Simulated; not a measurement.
Reactions of `F[CH2][GeH2][GeH3]`.

Isolated molecules relaxed with PBE0-D4/def2-TZVP; ΔE leaves out vibrations. CCSD(T)/CBS adds triple-zeta CCSD(T) − MP2 to the extrapolated MP2 energy (def2 sets, frozen cores). This one scheme is used for every species, atoms too. DFT in def2-TZVPP. B3LYP here is the variant with VWN-RPA as its local correlation; programs differ in this. Open shells (•) are unrestricted, without spin–orbit coupling. Spin–orbit coupling would lower the free atoms: a little for C, F; clearly for Ge. Bonds to Ge are less sure, by a few kJ/mol each and by 10 to 20 or more in all where they break to atoms, as the def2 sets lack core-valence functions. Scalar relativity is left out up to krypton. One conformer a species, not always the lowest.

```tsv
reaction	B3LYP-D4 (kcal/mol)	CCSD/CBS(def2) (kcal/mol)	HF/CBS(def2) (kcal/mol)	PBE0-D4 (kcal/mol)	CCSD(T)/CBS(def2) (kcal/mol)
`F[CH2][GeH2][GeH3]` → C• + F• + 2 Ge• + 7 H•	784.5	782.8	573.6	782.1	792.3
`F[CH2][GeH2][GeH3]` + H₂S → `F[CH2][GeH2][SH]` + GeH₄	-3.9	-3.5	-6.6	-3.7	-3.6
`F[CH2][GeH2][GeH3]` → `F[CH2][GeH3]` + `[GeH2]`	45.0	47.3	39.5	50.9	48.6
`F[CH2][GeH2][GeH3]` + H₂ → `F[CH2][GeH3]` + GeH₄	3.2	2.4	-4.1	3.6	3.4
```

Largest T1 diagnostic: 0.012, for `[GeH2]`.

Wall times of runs on species here (2 to 11 atoms): PBE0-D4/def2-TZVPP single point (7 runs), 0.05 to 6 s each on 2 to 4 threads; PBE0-D4/def2-TZVP vibrational analysis (5 runs), 0.15 to 85 s each on 2 threads. They ran on various AMD EPYC and Arm Neoverse processors (where recorded). Some hosts were shared with other jobs. The program was a development build.
